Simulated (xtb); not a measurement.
xtb input (GFN2-xTB):

```bash
xtb mol.xyz --gfn 2 --ohess tight --chrg -1 --uhf 0
```
mol.xyz:
```
5

Si    -0.17427114    -0.11171849     0.02871854
S      1.84301009     0.75976163    -0.14527990
H     -0.31678869    -0.64294502     1.39072142
H     -1.00677158     1.08120819    -0.24497132
H     -0.29140840    -1.07798539    -0.96421254
```

Output:

```
           -------------------------------------------------
          |                Calculation Setup                |
           -------------------------------------------------

           -------------------------------------------------
          |                 G F N 2 - x T B                 |
           -------------------------------------------------

        Reference                      10.1021/acs.jctc.8b01176
      * Hamiltonian:
        H0-scaling (s, p, d)           1.850000    2.230000    2.230000
        zeta-weighting                 0.500000
      * Dispersion:
        s8                             2.700000
        a1                             0.520000
        a2                             5.000000
        s9                             5.000000
      * Repulsion:
        kExp                           1.500000    1.000000
        rExp                           1.000000
      * Coulomb:
        alpha                          2.000000
        third order                    shell-resolved
        anisotropic                    true
        a3                             3.000000
        a5                             4.000000
        cn-shift                       1.200000
        cn-exp                         4.000000
        max-rad                        5.000000

          ...................................................
          :                      SETUP                      :
          :.................................................:
          :  # basis functions                  23          :
          :  # atomic orbitals                  21          :
          :  # shells                            9          :
          :  # electrons                        14          :
          :  max. iterations                   250          :
          :  Hamiltonian                  GFN2-xTB          :
          :  restarted?                      false          :
          :  GBSA solvation                  false          :
          :  PC potential                    false          :
          :  electronic temp.          300.0000000     K    :
          :  accuracy                    1.0000000          :
          :  -> integral cutoff          0.2500000E+02      :
          :  -> integral neglect         0.1000000E-07      :
          :  -> SCF convergence          0.1000000E-05 Eh   :
          :  -> wf. convergence          0.1000000E-03 e    :
          :  Broyden damping             0.4000000          :
          :  net charge                         -1          :
          :  unpaired electrons                  0          :
          ...................................................

 iter      E             dE          RMSdq      gap      omega  full diag
   1     -6.5608095 -0.656081E+01  0.105E+01    5.78       0.0  T
   2     -6.7353225 -0.174513E+00  0.830E+00    2.44       1.0  T
   3     -6.7782755 -0.429530E-01  0.310E+00    3.33       1.0  T
   4     -6.7463285  0.319470E-01  0.550E+00    2.54       1.0  T
   5     -6.7798367 -0.335081E-01  0.976E-01    3.27       1.0  T
   6     -6.7799280 -0.913613E-04  0.178E-01    3.34       1.0  T
[...]
                xx          xy          yy          xz          yz          zz
 q only:       -7.360      -4.616       2.817       0.811       0.313       4.543
  q+dip:      -12.178      -7.639       4.661       1.350       0.521       7.517
   full:      -12.778      -8.016       4.891       1.421       0.549       7.888

           -------------------------------------------------
          |                Geometry Summary                 |
           -------------------------------------------------

      molecular mass/u    :       63.1741084
   center of mass at/Å    :        0.9012774       0.3463993      -0.0530295
  moments of inertia/u·Å² :        0.5552381E+01   0.7236870E+02   0.7236908E+02
rotational constants/cm⁻¹ :        0.3036108E+01   0.2329409E+00   0.2329397E+00

 * 4 selected distances

     #   Z          #   Z                                           value/Å
     1  14 Si       2  16 S                                       2.0253923 (max)
     1  14 Si       3   1 H                                       1.4840835 (min)
     1  14 Si       4   1 H                                       1.4841404
     1  14 Si       5   1 H                                       1.4842568

 * 2 distinct bonds (by element types)

   Z      Z             #   av. dist./Å        max./Å        min./Å
   1 H   14 Si          3     1.4841603     1.4842568     1.4840835
  14 Si  16 S           1     2.0253923     2.0253923     2.0253923

           -------------------------------------------------
          |               Frequency Printout                |
           -------------------------------------------------
 projected vibrational frequencies (cm⁻¹)
eigval :       -0.00    -0.00    -0.00    -0.00     0.00     0.00
eigval :      567.82   568.10   702.63   863.28   863.43   891.26
eigval :     1973.10  1974.01  2060.14
 reduced masses (amu)
   1:  6.84   2: 30.52   3: 25.49   4: 25.41   5: 23.72   6: 27.44   7:  4.42   8:  4.42
   9: 26.98  10:  1.93  11:  1.93  12:  5.04  13:  2.02  14:  2.02  15:  1.34
 IR intensities (km·mol⁻¹)
   1:  0.02   2: 19.70   3: 11.59   4:  7.58   5:  7.68   6: 12.41   7:107.82   8:108.00
   9:  1.39  10:190.08  11:190.00  12:815.58  13:698.94  14:698.66  15:346.91
 Raman intensities (Ä⁴*amu⁻¹)
   1:  0.00   2:  0.00   3:  0.00   4:  0.00   5:  0.00   6:  0.00   7:  0.00   8:  0.00
   9:  0.00  10:  0.00  11:  0.00  12:  0.00  13:  0.00  14:  0.00  15:  0.00
 output can be read by thermo (or use thermo option).
 writing <g98.out> molden fake output.
 recommended (thermochemical) frequency scaling factor: 1.0
           -------------------------------------------------
          |             Thermodynamic Functions             |
           -------------------------------------------------

c3v symmetry found (for desy threshold:  0.10E+00) used in thermo

          ...................................................
Note: The following floating-point exceptions are signalling: IEEE_DENORMAL
normal termination of xtb
          :                      SETUP                      :
          :.................................................:
          :  # frequencies                           9      :
          :  # imaginary freq.                       0      :
          :  linear?                             false      :
          :  only rotor calc.                    false      :
          :  symmetry                              c3v      :
          :  rotational number                       3      :
          :  scaling factor                  1.0000000      :
          :  rotor cutoff                   50.0000000 cm⁻¹ :
          :  imag. cutoff                  -20.0000000 cm⁻¹ :
          :.................................................:

    mode    ω/cm⁻¹     T·S(HO)/kcal·mol⁻¹    T·S(FR)/kcal·mol⁻¹   T·S(vib)
   ------------------------------------------------------------------------
   ------------------------------------------------------------------------

   temp. (K)  partition function   enthalpy   heat capacity  entropy
                                   cal/mol     cal/K/mol   cal/K/mol   J/K/mol
 298.15  VIB   1.24                  407.939      4.677      1.791
         ROT  0.434E+04              888.752      2.981     19.626
         INT  0.537E+04             1296.691      7.658     21.418
         TR   0.486E+27             1481.254      4.968     38.332
         TOT                        2777.9451    12.6263    59.7492   249.9907

       T/K    H(0)-H(T)+PV         H(T)/Eh          T*S/Eh         G(T)/Eh
   ------------------------------------------------------------------------
    298.15    0.442694E-02    0.282652E-01    0.283888E-01   -0.123614E-03
   ------------------------------------------------------------------------

         :::::::::::::::::::::::::::::::::::::::::::::::::::::
         ::                  THERMODYNAMIC                  ::
         :::::::::::::::::::::::::::::::::::::::::::::::::::::
         :: total free energy          -6.760391192651 Eh   ::
         ::.................................................::
         :: total energy               -6.760267579100 Eh   ::
         :: zero point energy           0.023838227621 Eh   ::
         :: G(RRHO) w/o ZPVE           -0.023961841172 Eh   ::
         :: G(RRHO) contrib.           -0.000123613551 Eh   ::
         :::::::::::::::::::::::::::::::::::::::::::::::::::::

optimized geometry written to: xtbopt.xyz

           -------------------------------------------------
          | TOTAL ENERGY               -6.760267579100 Eh   |
          | TOTAL ENTHALPY             -6.732002414127 Eh   |
          | TOTAL FREE ENERGY          -6.760391192651 Eh   |
          | GRADIENT NORM               0.000139347432 Eh/α |
          | HOMO-LUMO GAP               5.105582441159 eV   |
           -------------------------------------------------

------------------------------------------------------------------------
------------------------------------------------------------------------
 total:
 SCF:
 ANC optimizer:
 analytical hessian:
```

It need not be the lowest isomer of its formula. Whether it binds its extra electron was not tested at this geometry.
